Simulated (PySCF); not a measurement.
Here is a job for PySCF: 1,4-dioxane in its twist-boat form (the chair is the stable one) as a triplet (its ground state is a singlet), with one C–H bond stretched to 1.5 times its length.
```python
from pyscf import gto, scf

mol = gto.Mole()
mol.atom = '''
    C     1.24640000    0.54760000   -0.01630000
    C     0.93500000   -0.84780000    0.51060000
    O    -0.15730000   -1.43340000   -0.17640000
    C    -1.08080000   -0.48080000   -0.67410000
    C    -1.10060000    0.78100000    0.17980000
    O     0.15730000    1.43340000    0.17640000
    H     2.09660000    0.97920000    0.51690000
    H     1.49450000    0.48700000   -1.08620000
    H     1.78830000   -1.51380000    0.36340000
    H     0.71310000   -0.79080000    1.58640000
    H    -0.82360000   -0.21660000   -1.71040000
    H    -2.55005000   -1.20635000   -0.66555000
    H    -1.82470000    1.49920000   -0.21200000
    H    -1.38400000    0.52040000    1.21010000
'''
mol.basis = '6-31g'
mol.spin = 2
mol.verbose = 4
mol.build()

mf = scf.UHF(mol)
mf.kernel()
mo_i, mo_e, stable_i, stable_e = mf.stability(internal=True, external=True, return_status=True, nroots=6, tol=1e-6)
print('internally stable:', stable_i, ' externally stable:', stable_e)
if not stable_i:
    umf = mf.copy()
    umf.scf_summary = {}
    umf.kernel(umf.make_rdm1(mo_i, mf.mo_occ))
```

Task: What is the computed total energy (HF/6-31G in PySCF)?

Result: -305.4522 Eh

Task: Estimate the number of basis functions that HF/6-31G returns for this input.

Result: 70

Task: What is the computed HOMO energy (HF/6-31G)?

Result: -7.99 eV

Task: Give the dipole moment at the level HF/6-31G.

Result: 1.62 D

Task: What is the computed <S^2> (HF/6-31G)?

Result: 2.012

Task: Predict the nuclear repulsion energy from HF/6-31G.

Result: 262.8410 Eh

These values belong to the state on which the SCF converged, which isn't shown to be the lowest.
